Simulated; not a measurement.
Species: tin monoxide, SnO (charge 0, singlet). SMILES: [O]=[Sn]
Structure (B3LYP-D3(BJ)/def2-TZVP minimum search):
```xyz
2

Sn     0.0000     0.0000    -0.2526
O      0.0000     0.0000     1.5791
```
Charge 0, spin multiplicity 1.

Wanted: vertical triplet-singlet gap (E(triplet) - E(singlet); each state is the SCF solution reached for its spin; for the singlet the Hartree-Fock reference is unstable and T1 is 0.038), in eV. Conventions: valence correlation only, UHF/UKS for unpaired electrons, spin-orbit terms neglected. Frozen are the shells of the preceding noble gas and the d and f shells that filled before the atom's block. Elements after Kr use the def2 effective core potentials (scalar-relativistic). CBS marks a two-point X^-3 extrapolation of the correlation energy; Hartree-Fock from the larger set.

```
level                 program  vertical triplet-singlet gap (eV)
--------------------  -------  ---------------------------------
HF/def2-TZVPPD        unnamed                               0.87
HF/def2-QZVPPD        unnamed                               0.87
PBE/def2-TZVPD        unnamed                               3.15
PBE0/def2-TZVPD       unnamed                               2.78
BHLYP/def2-TZVPD      unnamed                               2.32
CAM-B3LYP/def2-TZVPD  unnamed                               2.81
B2PLYP/def2-TZVPD     unnamed                               3.31
```

Estimate the value at CCSD(T)/CBS(def2-TZVPPD,def2-QZVPPD) as computed with an electronic-structure code.

3.21 eV
